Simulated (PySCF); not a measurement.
An unknown is described by computed data only.

Formula: C7H10O2.

| Quantity | Value |
| --- | --- |
| 13C NMR | chemical shifts (computed TMS as zero) by class: 197.0 (1 C), 141.5 (1 C), 139.4 (1 C), 124.1 (1 C), 122.3 (1 C), 85.0 (1 C), 55.7 (1 C) ppm [GIAO B97-2/pcSseg-1] |
| Rotational structure | rotational constants A, B, C: 1.945, 1.398, 1.034 GHz [PBE0-D3(BJ)/def2-SVP] |
| NMR, other nuclei | isotropic shieldings of nuclei other than C and H, by class: -307 (1 O), 313 (1 O) ppm [GIAO B97-2/pcSseg-1] |
| 1H NMR | chemical shifts (computed TMS as zero) by class: 9.24 (1 H), 6.50 (1 H), 6.04 (1 H), 5.76 (1 H), 5.53 (1 H), 5.45 (1 H), 3.94 (1 H), 3.30 (3 H) ppm [GIAO B97-2/pcSseg-1] |
| Polarisability | 95.8 au [B3LYP/def2-SVPD] |
| UV, first state | lowest singlet excitation: 4.13 eV (300 nm, f = 0.011) [TDDFT B3LYP/def2-SVPD] |
| Valence photoelectron | vertical ionisation energy: 8.69 eV [ΔSCF B3LYP/def2-SVPD] |

The electronic properties come from PySCF, for the isolated species, density fitting. Levels stand in brackets. Geometry: PBE0-D3(BJ)/def2-SVP, one conformer, isolated molecule. NMR classes are plain means over equivalent atoms (diastereotopic ones count apart unless rotation or inversion swaps them), as if these changed places fast.

Question: What is the compound? Reason from the data.

Answer: Numbering: `[CH2:1]=[CH:2][C:3](=[CH2:4])[C@H:5]([CH:6]=[O:7])[O:8][CH3:9]`. Its formula, C7H10O2, gives 3 degrees of unsaturation: 0 rings and 3 π bonds in the structure found. 7 carbons fall into 7 classes; from least to most shielded: aldehyde carbon [C6] (197.0 ppm), fully substituted alkene carbon [C3] (141.5 ppm), alkene CH carbon [C2] (139.4 ppm), terminal =CH2 carbon [C1] (124.1 ppm), terminal =CH2 carbon [C4] (122.3 ppm), sp3 carbon bound to oxygen [C5] (85.0 ppm), methoxy carbon [C9] (55.7 ppm). Hydrogen classes from least to most shielded: 1 H on an aldehyde carbon, C6 (9.24 ppm), 1 H on an alkene CH carbon, C2 (6.50 ppm), 1 H on a terminal =CH2 carbon, C1 (6.04 ppm), 1 H on a terminal =CH2 carbon, C4 (5.76 ppm), 1 H on a terminal =CH2 carbon, C1 (5.53 ppm), 1 H on a terminal =CH2 carbon, C4 (5.45 ppm), 1 H on an sp3 carbon bound to oxygen, C5 (3.94 ppm), 3 H on a methoxy carbon, C9 (3.30 ppm, a mean of values up to 0.6 ppm apart in this geometry). The other shieldings belong to: -307 ppm, aldehyde oxygen [O7]; 313 ppm, ether oxygen [O8]. The first electron is taken from the HOMO, whose largest Löwdin shares are 0.23 on a terminal =CH2 carbon, 0.20 on a terminal =CH2 carbon, 0.15 on the fully substituted alkene carbon and 0.15 on the alkene CH carbon. The optimised geometry has point group C1 and is an asymmetric top. Structure: `C=CC(=C)[C@H](C=O)OC`. Computed isomers that give other values at the same levels: `CCCC#CC(=O)OC` (rotational constant A: 4.622 GHz; this holds for the one conformer computed); `C=C1CC[C@@H](OC=O)C1` (rotational constant A: 3.977 GHz; this holds for the one conformer computed); `C=C1C[C@@H](C(=O)O)[C@@H]1C` (rotational constant A: 2.935 GHz; this holds for the one conformer computed). The assignments are read from this structure; whether some other isomer fits the data as well wasn't checked. The mirror image fits equally.

The values belong to the conformer `[CH2:1]=[CH:2][C:3](=[CH2:4])[C@H:5]([CH:6]=[O:7])[O:8][CH3:9]`: C1–C2–C3–C4 -171°, C2–C3–C5–C6 -83°, C3–C5–C6–O7 85°, C3–C5–O8–C9 -80°.

Wall-clock times with 19 atoms in the input: B97-2/pcSseg-1 NMR shielding, 40 s; PBE0-D3(BJ)/def2-SVP geometry optimisation (4 runs), 75 s to 13 min each; TDDFT B3LYP/def2-SVPD, 7 min. They ran on one thread (processor not recorded). The times give a sense of scale, and aren't a controlled comparison.
